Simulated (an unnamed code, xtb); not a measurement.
Final energies of Cl2H4Si2 (drawn as Cl[SiH2][SiH2]Cl), multiplicity 1 in kcal/mol relative to the start "torsions set: Cl1-Si2-Si3-Cl4 = 180 deg", each level at its own relaxed geometry (xtb for GFN2-xTB, else the unnamed code in def2-TZVP; correlated levels with the program's default frozen cores; the unnamed code runs restricted). Saddle points were followed down their imaginary modes. A star marks a level that ends at another structure (bonds, symmetry or shape) than MP2. An optimiser finds the nearest stationary point, so a lower structure may exist.

MP2 started from a stationary point reached with PBE0/def2-TZVP, and so inherits that basin.

The structure taken as zero, at frozen-core MP2/def2-TZVP:

```xyz
8

Cl     2.0788     1.2173    -1.1414
Si     1.1577    -0.1374     0.1168
Si    -1.1577     0.1374    -0.1167
Cl    -2.0788    -1.2182     1.1406
H      1.5942     0.1402     1.4987
H      1.5789    -1.4963    -0.2746
H     -1.5789     1.4961     0.2756
H     -1.5942    -0.1392    -1.4988
```
Charge 0, spin multiplicity 1.

```
start                                                                                                                    ends at MP2 as  GFN2-xTB  PBE  PBE0  MP2
---------------------------------------  ----------------------------------------------------------------------------------------------  --------  ---  ----  ---
torsions set: Cl1-Si2-Si3-Cl4 = 180 deg                                                                                same bonds (C2h)       0.0  0.0   0.0  0.0
torsions set: Cl1-Si2-Si3-Cl4 = 0 deg    same bonds (C2); against the zero: another conformation, Cl–Si–Si–Cl torsions 62° against 180°      0.0*  0.5   0.5    ?
```

Question: Estimate the withheld MP2 energies.

Answer: 
- torsions set: Cl1-Si2-Si3-Cl4 = 0 deg, MP2: 0.4

* torsions set: Cl1-Si2-Si3-Cl4 = 0 deg, GFN2-xTB: same bonds (C2h); against MP2: another conformation, Cl–Si–Si–Cl torsions 178° against 62°.
